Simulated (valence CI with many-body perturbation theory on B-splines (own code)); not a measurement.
## Ac VII: what each term of the Hamiltonian does

Computed by configuration interaction combined with many-body perturbation theory (CI+MBPT): five valence electrons over a frozen Dirac-Fock core [Xe] 4f14 5d10, a basis of 9 s, 9 p, 8 d, 6 f, 3 g, 1 h functions for each j, with the one-electron correlation potential Σ1, the two-electron term Σ2, the three-electron term Σ3, Breit, model QED; selected CI, second order for the rest, scaled by the run's own slope (own B-spline code, finite nucleus).

With an open or low-lying f shell, different configurations can be misplaced against each other by up to about 5,000 cm⁻¹. No measured levels were compared; by estimate levels hold to about 250 cm⁻¹ or 0.2 % of their energy and the worst to 1 %, as in measured heavy ions of charge 2 to 7; those with d or f electrons hold less well. Core correlation moves these levels by up to 12000 cm⁻¹, and in measured spectra 5 to 20 % of such shifts remained as error; rates that hang on mixing are uncertain with them. Among the levels kept, up to 470 cm⁻¹ of a level comes from second order outside the variational space, and about a tenth of that is noise between levels of different J, which matters for small intervals.

Each rung adds one term. CI alone is the Dirac-Coulomb CI over the frozen core; QED comes last and gives the full result, which names the levels. Energies are above (6s^2 6p1/2^2 6p3/2) J=3/2 on the same rung, in cm⁻¹. A blank means that the level has no clear partner on that rung.

Levels are named by their leading jj configuration (3d3/2^4 stands for four electrons in 3d with j = 3/2), which in mixed levels can hold well under half, so a name can repeat and another be missing. Letters in brackets count levels of one name in rising energy.

```
                             Level  CI alone
        (6s^2 6p1/2 6p3/2^2) J=3/2     53887
        (6s^2 6p1/2 6p3/2^2) J=5/2     62455
        (6s^2 6p1/2 6p3/2^2) J=1/2     75791
        (5f5/2 6s^2 6p1/2^2) J=5/2    146318
              (6s^2 6p3/2^3) J=3/2    130955
        (5f7/2 6s^2 6p1/2^2) J=7/2    152849
        (6s^2 6p1/2^2 6d3/2) J=3/2    174093
        (6s 6p1/2^2 6p3/2^2) J=5/2    176814
(5f5/2 6s^2 6p1/2 6p3/2) J=7/2 [a]    196333
(5f5/2 6s^2 6p1/2 6p3/2) J=5/2 [a]    198174
(5f5/2 6s^2 6p1/2 6p3/2) J=3/2 [a]    203128
(5f7/2 6s^2 6p1/2 6p3/2) J=9/2 [a]    202421
(5f7/2 6s^2 6p1/2 6p3/2) J=7/2 [a]    203034
(5f7/2 6s^2 6p1/2 6p3/2) J=9/2 [b]    205138
(5f7/2 6s^2 6p1/2 6p3/2) J=5/2 [a]    206572
        (6s^2 6p1/2^2 6d5/2) J=5/2    197062
```

Q: What do these energies become with core correlation, Breit and QED?

A: (6s^2 6p1/2 6p3/2^2) J=3/2 56948 (+3061); (6s^2 6p1/2 6p3/2^2) J=5/2 65224 (+2769); (6s^2 6p1/2 6p3/2^2) J=1/2 77831 (+2039); (5f5/2 6s^2 6p1/2^2) J=5/2 135701 (-10617); (6s^2 6p3/2^3) J=3/2 136171 (+5216); (5f7/2 6s^2 6p1/2^2) J=7/2 142943 (-9907); (6s^2 6p1/2^2 6d3/2) J=3/2 180642 (+6548); (6s 6p1/2^2 6p3/2^2) J=5/2 184728 (+7914); (5f5/2 6s^2 6p1/2 6p3/2) J=7/2 [a] 189466 (-6867); (5f5/2 6s^2 6p1/2 6p3/2) J=5/2 [a] 190821 (-7352); (5f5/2 6s^2 6p1/2 6p3/2) J=3/2 [a] 195171 (-7958); (5f7/2 6s^2 6p1/2 6p3/2) J=9/2 [a] 195735 (-6685); (5f7/2 6s^2 6p1/2 6p3/2) J=7/2 [a] 196353 (-6681); (5f7/2 6s^2 6p1/2 6p3/2) J=9/2 [b] 198127 (-7011); (5f7/2 6s^2 6p1/2 6p3/2) J=5/2 [a] 199619 (-6953); (6s^2 6p1/2^2 6d5/2) J=5/2 202160 (+5098).

Q: How does the ionisation energy move along the ladder, and which term matters most?

A: CI alone 79.057, + Σ1 80.475, + Σ2 80.063, + Σ3 80.006, + Breit 79.975, + QED 79.973 eV. The largest step is Σ1, 1.418 eV. NIST lists 79 ± 2 eV (theoretical).

Run time: the calculation behind this took 12 min (wall time) on one thread of Intel Xeon at 2.3 GHz. The host was shared with other jobs.
